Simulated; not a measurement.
Results of a calculation; reference values are marked as such.
Exchange energies: the exact (Fock) value of the Kohn-Sham orbitals and density-functional approximations, in hartree. Species: Mc [Rn] 5f14 6d10 7s2 7p3; Rg [Rn] 5f14 6d10 7s1; Fe3+ [Ar] 3d5; Al3+ [Ne]; Lr3+ [Rn] 5f14. Level of theory: non-relativistic Kohn-Sham, PBE, spin-polarised, spherical densities, point nucleus (a radial shooting solver on a logarithmic mesh with Libxc functionals). Every spin shell is full or empty, so the densities are truly spherical. Functionals are evaluated on that one density, not self-consistently.

| functional | Mc | Rg | Fe3+ | Al3+ | Lr3+ |
|---|---|---|---|---|---|
| exact | -620.459 | -586.915 | -53.6410 | -17.4057 | -519.344 |
| LDA | -600.25 | -567.58 | -50.141 | -15.904 | -501.89 |
| B88 | -620.52 | -587.04 | -53.674 | -17.401 | -519.74 |
| PBEsol | -610.62 | -577.55 | -52.081 | -16.752 | -511.06 |
| revPBE | -618.60 | -585.22 | -53.550 | -17.387 | -518.11 |
| OPTX | -634.51 | -600.07 | -53.935 | -17.406 | -530.87 |
| AM05 | -601.10 | -568.41 | -50.506 | -16.120 | -502.70 |
| B86b | -620.04 | -586.60 | -53.688 | -17.410 | -519.35 |
| G96 | -623.21 | -589.57 | -53.782 | -17.423 | -521.95 |
| EV93 | -616.55 | -583.31 | -53.904 | -17.678 | -516.51 |
| APBE | -621.31 | -587.82 | -53.913 | -17.501 | -520.47 |
| revTPSS | -614.86 | -581.65 | -53.294 | -17.349 | -514.88 |
| SCAN | -619.99 | -586.58 | -53.791 | -17.465 | -519.38 |
| r2SCAN | -618.66 | -585.33 | -53.650 | -17.429 | -518.21 |
| Tao-Mo | -615.19 | -581.96 | -53.406 | -17.399 | -515.17 |

Timing: 5 timed runs behind this needed 0.09 to 0.34 s of wall time each (median 0.3 s), on one thread (processor not recorded).
